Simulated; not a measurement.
Values are calculated unless marked as measured or tabulated.
All-electron atom: Np in [Hg] 5f4 6p5 6d1 7s2 7d1 (not the ground configuration).

Code: a radial shooting solver on a logarithmic mesh with Libxc functionals. Model: Dirac Kohn-Sham, HCTH/407, spin-unpolarised, spherical densities, finite nucleus; open shells fill j = l - 1/2 first; Fermi nuclear charge, rms radius 5.7436 fm.

Energy parts (eV):
| part | energy |
|---|---|
| total | -785700.61 |
| kinetic | 966158.55 |
| electron-nucleus | -2030480.65 |
| Hartree | 292308.89 |
| exchange-correlation | -13687.40 |

Orbitals (lengths in bohr, moments of r in powers of bohr; r(max) is where P^2 peaks):
1s1/2: occ. 2; eigenvalue (eV) -118714.8; r(max) 0.007977; <1/r> 124.8; <r^4> 1.856e-07
2s1/2: occ. 2; eigenvalue (eV) -22286.42; r(max) 0.04779; <1/r> 31.64; <r^4> 0.00002501
2p1/2: occ. 2; eigenvalue (eV) -21528.13; r(max) 0.03397; <1/r> 31.63; <r^4> 0.00001422
2p3/2: occ. 4; eigenvalue (eV) -17490.41; r(max) 0.04303; <1/r> 23.08; <r^4> 0.00002732
3s1/2: occ. 2; eigenvalue (eV) -5655.495; r(max) 0.1349; <1/r> 11.51; <r^4> 0.0008882
3p1/2: occ. 2; eigenvalue (eV) -5304.287; r(max) 0.1247; <1/r> 11.43; <r^4> 0.0007498
3p3/2: occ. 4; eigenvalue (eV) -4370.853; r(max) 0.1427; <1/r> 9.161; <r^4> 0.001207
3d3/2: occ. 4; eigenvalue (eV) -3806.713; r(max) 0.1096; <1/r> 9.068; <r^4> 0.0007606
3d5/2: occ. 6; eigenvalue (eV) -3618.050; r(max) 0.1143; <1/r> 8.615; <r^4> 0.0008712
4s1/2: occ. 2; eigenvalue (eV) -1457.399; r(max) 0.3000; <1/r> 4.938; <r^4> 0.01791
4p1/2: occ. 2; eigenvalue (eV) -1297.388; r(max) 0.2956; <1/r> 4.833; <r^4> 0.01814
4p3/2: occ. 4; eigenvalue (eV) -1052.258; r(max) 0.3304; <1/r> 4.053; <r^4> 0.02792
4d3/2: occ. 4; eigenvalue (eV) -795.2341; r(max) 0.3178; <1/r> 3.876; <r^4> 0.02906
4d5/2: occ. 6; eigenvalue (eV) -750.1875; r(max) 0.3278; <1/r> 3.717; <r^4> 0.03273
4f5/2: occ. 6; eigenvalue (eV) -411.6402; r(max) 0.2778; <1/r> 3.456; <r^4> 0.03414
4f7/2: occ. 8; eigenvalue (eV) -399.7630; r(max) 0.2821; <1/r> 3.396; <r^4> 0.03616
5s1/2: occ. 2; eigenvalue (eV) -331.8150; r(max) 0.6214; <1/r> 2.200; <r^4> 0.3188
5p1/2: occ. 2; eigenvalue (eV) -268.8595; r(max) 0.6383; <1/r> 2.090; <r^4> 0.3802
5p3/2: occ. 4; eigenvalue (eV) -209.9017; r(max) 0.7102; <1/r> 1.800; <r^4> 0.5908
5d3/2: occ. 4; eigenvalue (eV) -117.0819; r(max) 0.7649; <1/r> 1.580; <r^4> 0.9876
5d5/2: occ. 6; eigenvalue (eV) -108.2771; r(max) 0.7884; <1/r> 1.519; <r^4> 1.126
6s1/2: occ. 2; eigenvalue (eV) -56.4121; r(max) 1.316; <1/r> 0.9344; <r^4> 7.426
6p1/2: occ. 2; eigenvalue (eV) -37.8195; r(max) 1.430; <1/r> 0.8319; <r^4> 11.78
6p3/2: occ. 3; eigenvalue (eV) -27.8224; r(max) 1.619; <1/r> 0.7120; <r^4> 20.33
5f5/2: occ. 4; eigenvalue (eV) -11.5995; r(max) 1.002; <1/r> 1.002; <r^4> 9.753
5f7/2: occ. 0; eigenvalue (eV) -10.5709; r(max) 1.021; <1/r> 0.9762; <r^4> 11.09
7s1/2: occ. 2; eigenvalue (eV) -7.7480; r(max) 3.182; <1/r> 0.3509; <r^4> 319.9
6d3/2: occ. 1; eigenvalue (eV) -7.2539; r(max) 2.153; <1/r> 0.4807; <r^4> 117.8
6d5/2: occ. 0; eigenvalue (eV) -6.5174; r(max) 2.249; <1/r> 0.4566; <r^4> 145.2
7p1/2: occ. 0; eigenvalue (eV) -4.2544; r(max) 3.822; <1/r> 0.2778; <r^4> 841.0
7p3/2: occ. 0; eigenvalue (eV) -3.2681; r(max) 4.480; <1/r> 0.2367; <r^4> 1524
7d3/2: occ. 1; eigenvalue (eV) -0.7445; r(max) 8.659; <1/r> 0.1162; <r^4> 31110
7d5/2: occ. 0; eigenvalue (eV) -0.7084; r(max) 9.029; <1/r> 0.1112; <r^4> 36010
6f5/2: occ. 0; eigenvalue (eV) -0.1612; r(max) 18.59; <1/r> 0.06396; <r^4> 145100
6f7/2: occ. 0; eigenvalue (eV) -0.1609; r(max) 18.59; <1/r> 0.06389; <r^4> 145400

The highest occupied level is 7d3/2 at -0.744 eV. The configuration is held as typed, so some empty levels lie below it. Summed over all electrons, <r^2> = 222.3 bohr^2, which gives a Langevin (diamagnetic) susceptibility term of -176 x 10^-6 cm^3/mol. The electron density at the nucleus is 6.749e+06 e/bohr^3.

The calculation behind this took 0.31 s on one thread (processor not recorded).
